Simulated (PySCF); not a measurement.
Symmetry of computed structures. Level of theory: PBE0/pcSseg-1 in PySCF (dipole) on a GFN2-xTB geometry, gas phase. The symmetry is that of the one conformer found, every atom within 0.08 Å of its image; none is proved a minimum here.

Point group, rotor type and polarity of `[CH:1]#[C:2][c:3]1[p:4][cH:5][p:6][c:7]([O:8][CH3:9])[p:10]1` with P6–C7–O8–C9 180°, H–C9–O8–C7 60° (nearest H)?

Cs; asymmetric top; symmetry number 1; 2 operations, which sort the 15 atoms into 14 sets; dipole 1.72 D, in the ab plane, which is the mirror; A, B, C = 1292, 724.7, 465.6 MHz; heavy atoms equivalent by symmetry: none.

Point group, rotor type and polarity of `[cH:1]1[cH:2][cH:3][c:4](-[c:5]2[cH:6][cH:7][n:8][cH:9][cH:10]2)[cH:11][cH:12]1` with C3–C4–C5–C6 -139° (4-phenylpyridine)?

C2; near-prolate asymmetric top; symmetry number 2; 2 operations, which sort the 21 atoms into 13 sets; this conformer is chiral (no improper operation); dipole 2.72 D, along a, the twofold axis.

What symmetry has `[cH:1]1[cH:2][cH:3][c:4](-[c:5]2[cH:6][cH:7][cH:8][cH:9][n:10]2)[cH:11][cH:12]1` with C3–C4–C5–C6 0° (2-phenylpyridine)?

Cs; near-prolate asymmetric top; symmetry number 1; 2 operations, which sort the 21 atoms into 21 sets; dipole 1.77 D, in the ab plane, which is the mirror; A, B, C = 2951, 578.8, 483.9 MHz.

Cost: 3 timed runs behind this (PBE0/pcSseg-1 NMR shielding; inputs of 15 to 21 atoms) took 37 to 57 s of wall time each, on one thread of Arm Neoverse V2 (where recorded). Some hosts were shared with other jobs.
